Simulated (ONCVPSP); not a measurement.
**Logarithmic derivatives: Zr, ONCV**

```json
{
 "Element": "zirconium",
 "Generator": "ONCVPSP 4.0.1",
 "Type": "optimised norm-conserving Vanderbilt (ONCV)",
 "Functional": "PBE",
 "Relativity": "scalar-relativistic",
 "Frozen core": "[Ar] 3d10 4s2",
 "Valence charge": "10",
 "Reference configuration": "4p6 4d2 5s2",
 "Partial waves": "5s: rc 2.60 bohr, ncon 4, nbas 8, qcut 2.8 1/bohr, 2 projectors, debl 1.5 Ha; 4p: rc 2.00 bohr, ncon 3, nbas 6, qcut 7 1/bohr, 2 projectors, debl 2.7 Ha; 4d: rc 2.30 bohr, ncon 3, nbas 8, qcut 8.3 1/bohr, 2 projectors, debl 2.8 Ha",
 "Local potential": "polynomial inside 1.60 bohr (lpopt 5, dvloc0 1 Ha)",
 "Core correction": "Teter function, fcfact 6, rcfact 1.25"
}
```

The phase is arctan(r·R′/R) of the radial function R(r), unwrapped; energies in Ha, scanned from -3 to 5 Ha. A pole is an energy at which the radial function vanishes at the test radius. The pseudo phase is shifted by a multiple of π to meet the all-electron one at the reference energy, and phase errors are pseudo minus all-electron; the curves can meet again beyond the range given. Levels narrower than the energy grid can be missing from the lists of poles.

```tsv
channel	radius (bohr)	reference energy (Ha)	poles, all-electron	poles, pseudo	unbroken range about the reference energy with phases within 0.05 rad	phase error 1 Ha above the reference energy (rad)
s	2.63	-0.16	-1.97, 1.54	-1.35, 1.54	-1.1 to 3.5	+0.000
p	2.03	-1.19	-0.76	-0.76	the whole range	+0.000
d	2.33	-0.13	0.43, 4.46	0.43, 4.46	the whole range	-0.000
```

Note: ghosts flagged at negative energy: s at -37.3 eV; no localised positive-energy state flagged. A true bound ghost makes a file unfit for plane-wave use.

Phases in the s channel:

```tsv
E (Ha)	all-electron	pseudo
-2.98	1.353	1.363
-2.76	1.336	1.351
-2.54	1.310	1.336
-2.32	1.261	1.318
-2.10	0.931	1.294
-1.88	-1.716	1.261
-1.66	-1.814	1.201
-1.44	-1.869	0.799
-1.22	-1.927	-1.851
-1.00	-2.004	-1.979
-0.78	-2.122	-2.111
-0.56	-2.332	-2.326
-0.34	-2.754	-2.752
-0.12	-3.461	-3.461
0.10	-4.024	-4.023
0.32	-4.306	-4.305
0.54	-4.455	-4.455
0.76	-4.546	-4.546
0.98	-4.608	-4.608
1.20	-4.655	-4.655
1.42	-4.694	-4.694
1.64	-4.728	-4.728
1.86	-4.760	-4.760
2.08	-4.794	-4.793
2.30	-4.831	-4.830
2.52	-4.877	-4.875
2.74	-4.940	-4.936
2.96	-5.040	-5.032
3.18	-5.231	-5.219
3.40	-5.707	-5.709
3.62	-6.685	-6.764
3.84	-7.271	-7.342
4.06	-7.495	-7.555
4.28	-7.604	-7.661
4.50	-7.669	-7.727
4.72	-7.712	-7.777
4.94	-7.743	-7.822
```

Time and hardware: the ONCVPSP run behind this took 4.9 s (wall time) on one thread (processor not recorded).
